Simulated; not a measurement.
Reactions of BBrFH3OSi (`OB(F)[SiH2]Br`).

Isolated molecules relaxed with PBE0-D4/def2-TZVP; ΔE leaves out vibrations. CBS: MP2 limit from def2 TZ/QZ plus the TZ coupled-cluster correction, frozen cores. This one scheme is used for every species. For Br, Mg outer-core shells are correlated without core-valence functions, which leaves a few kJ/mol of doubt a bond. Scalar relativity is left out up to krypton. Each species was taken in one conformer, which may not be the lowest.

Order these by ΔE at CCSD(T)/CBS, lowest first. (An estimate is asked.)
A. `OB(F)[SiH2]Br` + `[OH][Mg][Br]` → `O[SiH2]B(O)F` + `[Br][Mg][Br]`
B. `OB(F)[SiH2]Br` + `[OH][AlH2]` → `[AlH2][O][SiH2]Br` + `OBF`
C. `OB(F)[SiH2]Br` + `FC[NH][AlH2]` → `[AlH2][NH][SiH2]Br` + `OB(F)CF`
D. `OB(F)[SiH2]Br` + `FCCF` → `OB(F)CF` + `FC[SiH2]Br`
E. `OB(F)[SiH2]Br` + `CNCO` → `OCN[SiH2]Br` + `CB(O)F`
F. `OB(F)[SiH2]Br` + `OBCCl` → `OBB(O)F` + `ClC[SiH2]Br`
G. `OB(F)[SiH2]Br` + `N[SiH3]` → `[SiH3]N[SiH2]Br` + `OBF`
H. `OB(F)[SiH2]Br` + `BCO[SiH3]` → `BCB(O)F` + `[SiH3]O[SiH2]Br`

H (-253.9 kJ/mol), E (-160.9 kJ/mol), B (-143.5 kJ/mol), C (-127.3 kJ/mol), G (-92.2 kJ/mol), A (-66.8 kJ/mol), D (-23.4 kJ/mol), F (+34.9 kJ/mol).

Largest T1 diagnostic: 0.014, for `OBB(O)F`.

Wall-clock times of runs on species here: PBE0-D4/def2-TZVP vibrational analysis (20 runs), 9.5 s to 2.6 min each. They ran on 2 to 4 threads of various AMD EPYC, Arm Neoverse and Intel Xeon processors (where recorded), plus one NVIDIA H100 GPU for one of the runs. Some shared hosts and GPUs; development build.
